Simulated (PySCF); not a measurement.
Substituent chemical shifts

Parent skeleton `[CH2:1]=[C:2]([CH3:3])[CH:4]1[CH2:5][SiH2:6][CH2:7]1`; one hydrogen on atom 5 is replaced by X. Hydrogens on one atom are averaged.

[PySCF 2.14: σ from GIAO-PBE0/pcSseg-1; geometry: GFN2-xTB; non-relativistic Hamiltonian; no solvent; averaged over atoms made equivalent by symmetry, fast rotation or ring inversion; single conformer]

Chemical shifts δ = σref − σ; ¹³C, ²⁹Si, ¹H against TMS, all at this level.

Parent (X = H): C1 115.0, C2 173.1, C3 29.0, C4 40.4, C5 20.9, Si6 -37.9, C7 20.9, H(C1) 5.38, H(C3) 1.97 ppm. Effects are Δδ = δ(X) − δ(H), positive for deshielding.

Problem. Order these by the shift of H(C3), most shielded first.
A. X = OSiH3
B. X = vinyl
C. X = OCH3

Solution. B (+0.01 ppm), A (+0.17 ppm), C (+0.39 ppm).

Problem. Order these by the shift of C3, most shielded first.
A. X = OSiH3
B. X = CN
C. X = CH2F
D. X = OCH3

Solution. B (-9.5 ppm), D (-6.2 ppm), C (-3.0 ppm), A (-0.7 ppm).

Time and hardware: 10 timed runs behind this (PBE0/pcSseg-1 NMR shielding; inputs of 19 to 25 atoms) took 53 s to 3.7 min of wall time each (median 2.6 min), on one thread of Intel Xeon at 2.5 GHz or Intel Xeon at 2.7 GHz. The hosts were shared, so the times are rough.
